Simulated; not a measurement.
The program was given this input:
Input:
```yaml
crystal:
  periodic: [false, false, false]
  atoms:
    - {symbol: Te, position_ang: [-0.00000000, -0.00000000, -0.03170929]}
    - {symbol: H, position_ang: [0.00000000, 0.00000000, 1.64888305]}
basis:
  gaussian:
    orbitals: def2-SVP
hamiltonian:
  xc: pbe0
total_charge: 1
```

The run treats TeH⁺ as a closed-shell singlet, which is an excited state: the ion's ground state is a triplet.

Q: What does this run give for the number of basis functions, total energy?

A: 
```json
{
  "number_of_basis_functions": "31",
  "total_energy": "-268.2099 Eh"
}
```
